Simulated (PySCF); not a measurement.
**Removing the step error of a finite difference**

System: C₂H₅FGaN (SMILES CC#N.[F][GaH2]), singlet, at a GFN2-xTB geometry (such geometries of metal compounds can be far from the true shape). Level: B3LYP/6-31G, polarisability run with PySCF. Sums are taken with unrounded values, so a last digit can differ.

Second differences of the energy in a field along z gave a polarisability along z of 50.420 bohr³ at step 0.02 and 54.810 bohr³ at step 0.05 (atomic units).

Extrapolate to zero step.

The leading error of a symmetric difference goes as h², so A(h) = A0 + c h². Then c = (54.810 - (50.420))/(0.05² - 0.02²) = 2090 (atomic units) and A0 = 50.420 - c × 0.02² = 49.583 bohr³. The analytic value from the same program and level is 49.920 bohr³: the smaller step missed it by 0.500, the extrapolation by -0.336.
